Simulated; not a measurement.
Consider the ligand exchange at the Si–S bond: `S[SiH2][CH2][GeH3]` + NH₃ → `N[SiH2][CH2][GeH3]` + H₂S.

Program: an electronic-structure code. Geometries: PBE0-D4/def2-TZVP. ΔE: electronic, gas phase. CBS: MP2 limit from def2 TZ/QZ plus the TZ coupled-cluster correction, frozen cores. This one scheme is used for every species. DFT in def2-TZVPP. B3LYP here is the variant with VWN-RPA as its local correlation; programs differ in this. For Ge outer-core shells are correlated without core-valence functions, which leaves a few kJ/mol of doubt a bond. Scalar relativity is left out up to krypton. One conformer a species, not always the lowest.

```json
{"level": "PBE-D4", "ΔE (kJ/mol)": "21.7", "difference from CCSD(T)/CBS": "6.9"}
{"level": "r2SCAN-D4", "ΔE (kJ/mol)": "16.3", "difference from CCSD(T)/CBS": "1.5"}
{"level": "PBE0-D4", "ΔE (kJ/mol)": "19.8", "difference from CCSD(T)/CBS": "5.0"}
{"level": "B3LYP-D4", "ΔE (kJ/mol)": "12.5", "difference from CCSD(T)/CBS": "-2.3"}
{"level": "ωB97X-V", "ΔE (kJ/mol)": "12.7", "difference from CCSD(T)/CBS": "-2.1"}
{"level": "ωB97M-V", "ΔE (kJ/mol)": "12.6", "difference from CCSD(T)/CBS": "-2.2"}
{"level": "B2PLYP", "ΔE (kJ/mol)": "10.6", "difference from CCSD(T)/CBS": "-4.2"}
{"level": "PBE", "ΔE (kJ/mol)": "19.6", "difference from CCSD(T)/CBS": "4.8"}
{"level": "r2SCAN", "ΔE (kJ/mol)": "15.9", "difference from CCSD(T)/CBS": "1.1"}
{"level": "PBE0", "ΔE (kJ/mol)": "17.7", "difference from CCSD(T)/CBS": "2.9"}
{"level": "B3LYP", "ΔE (kJ/mol)": "8.7", "difference from CCSD(T)/CBS": "-6.1"}
{"level": "HF/def2-TZVPP", "ΔE (kJ/mol)": "2.5", "difference from CCSD(T)/CBS": "-12.3"}
{"level": "MP2/def2-TZVPP", "ΔE (kJ/mol)": "15.5", "difference from CCSD(T)/CBS": "0.7"}
{"level": "SCS-MP2/def2-TZVPP", "ΔE (kJ/mol)": "11.6", "difference from CCSD(T)/CBS": "-3.2"}
{"level": "CCSD/def2-TZVPP", "ΔE (kJ/mol)": "9.9", "difference from CCSD(T)/CBS": "-4.9"}
{"level": "CCSD(T)/def2-TZVPP", "ΔE (kJ/mol)": "12.5", "difference from CCSD(T)/CBS": "-2.3"}
{"level": "HF/def2-QZVPP", "ΔE (kJ/mol)": "1.5", "difference from CCSD(T)/CBS": "-13.3"}
{"level": "MP2/def2-QZVPP", "ΔE (kJ/mol)": "16.6", "difference from CCSD(T)/CBS": "1.8"}
{"level": "SCS-MP2/def2-QZVPP", "ΔE (kJ/mol)": "12.6", "difference from CCSD(T)/CBS": "-2.2"}
{"level": "HF/CBS(def2)", "ΔE (kJ/mol)": "1.4", "difference from CCSD(T)/CBS": "-13.4"}
{"level": "MP2/CBS(def2)", "ΔE (kJ/mol)": "17.9", "difference from CCSD(T)/CBS": "3.1"}
{"level": "CCSD/CBS(def2)", "ΔE (kJ/mol)": "12.3", "difference from CCSD(T)/CBS": "-2.5"}
{"level": "CCSD(T)/CBS", "ΔE (kJ/mol)": "14.8", "difference from CCSD(T)/CBS": "0"}
```

Largest T1 diagnostic among the species: 0.011.

In def2-TZVPP, CCSD(T) changes the Hartree–Fock value by +10.0 kJ/mol (the triples alone add +2.5 kJ/mol) and MP2 changes it by +13.1 kJ/mol. The D4 term adds +3.8 kJ/mol with B3LYP and +2.0 kJ/mol with PBE0; it sums over pairs of atoms, weighted by their polarisabilities, and B3LYP, whose exchange is more repulsive, gets the larger term.

CCSD(T)/CBS has its own doubt, a few kJ/mol and more with outer-core shells, so smaller differences from it don't rank the levels.

Wall-clock times of runs on species here (3 to 13 atoms): B97M-V/def2-TZVPP single point (3 runs), 0.55 to 5.5 s each; PBE0-D4/def2-TZVPP single point (4 runs), 0.25 to 3.4 s each; B3LYP-D4/def2-TZVPP single point (4 runs), 0.25 to 5.5 s each; PBE0-D4/def2-TZVP vibrational analysis (3 runs), 2.9 s to 2.8 min each; PBE0-D4/def2-TZVP relaxation (4 runs), 0.6 to 55 s each; CCSD(T)/def2-TZVPP single point (4 runs), 0.3 s to 3.9 min each. They ran on 2 to 4 threads of various AMD EPYC, Arm Neoverse and Intel Xeon processors (where recorded). Some hosts were shared, so the times are rough. The program was a development build.
